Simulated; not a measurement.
Reactions of CH$_{7}$GeNSi (`C1[NH][GeH2][SiH2]1`).

Calculated with an electronic-structure code (gas phase, PBE0-D4/def2-TZVP geometries, no zero-point term in ΔE). CCSD(T)/CBS is the MP2 limit (def2-TZVPP, def2-QZVPP) plus CCSD(T) − MP2 in def2-TZVPP, frozen cores. This one scheme is used for every species, atoms too. Open shells (•) are unrestricted, without spin–orbit coupling. Spin–orbit coupling would lower the free atoms: a little for C, Si; clearly for Ge. Bonds to Ge are less sure, by a few kJ/mol each and by 10 to 20 or more in all where they break to atoms, as the def2 sets lack core-valence functions. Scalar relativity is left out up to krypton. One conformer a species, not always the lowest.

```json
{"reaction": "`C1[NH][GeH2][SiH2]1` → C• + Ge• + 7 H• + N• + Si•", "MP2/CBS(def2) (kJ/mol)": "3533"}
{"reaction": "`C1[NH][GeH2][SiH2]1` → `[SiH3]/N=[CH]\\[GeH3]`", "MP2/CBS(def2) (kJ/mol)": "39"}
{"reaction": "`C1[NH][GeH2][SiH2]1` → `[SiH3][GeH]1[CH2][NH]1`", "MP2/CBS(def2) (kJ/mol)": "63"}
{"reaction": "`C1[NH][GeH2][SiH2]1` → `[GeH3][SiH]1CN1`", "MP2/CBS(def2) (kJ/mol)": "35"}
{"reaction": "`C1[NH][GeH2][SiH2]1` + `F[Si](F)(S)S` → `F[SiH]1C[NH][GeH2]1` + `F[SiH](S)S`", "MP2/CBS(def2) (kJ/mol)": "17"}
{"reaction": "`C1[NH][GeH2][SiH2]1` → `N=[C]([SiH3])[GeH3]`", "MP2/CBS(def2) (kJ/mol)": "77"}
{"reaction": "`C1[NH][GeH2][SiH2]1` → `[CH2]1[SiH2][NH][GeH2]1`", "MP2/CBS(def2) (kJ/mol)": "-158"}
```

Task: Give the CCSD(T)/CBS values in the same order. (Best estimate.)

Result: The calculation gave: 3525, 30, 64, 34, 19, 65, -148 kJ/mol.

Largest T1 diagnostic: 0.013, for `[SiH3]/N=[CH]\[GeH3]`.

Wall-clock times of runs on species here (7 to 11 atoms): PBE0-D4/def2-TZVPP single point (9 runs), 2 to 14 s each; MP2/def2-QZVPP single point (9 runs), 10 to 93 s each; PBE0-D4/def2-TZVP relaxation (9 runs), 22 s to 2.7 min each; PBE0-D4/def2-TZVP vibrational analysis (4 runs), 65 s to 6.3 min each; CCSD(T)/def2-TZVPP single point (9 runs), 64 s to 6.2 min each. They ran on 2 to 4 threads of various Arm Neoverse and Intel Xeon processors (where recorded). Some hosts were shared, and the program was a development build.
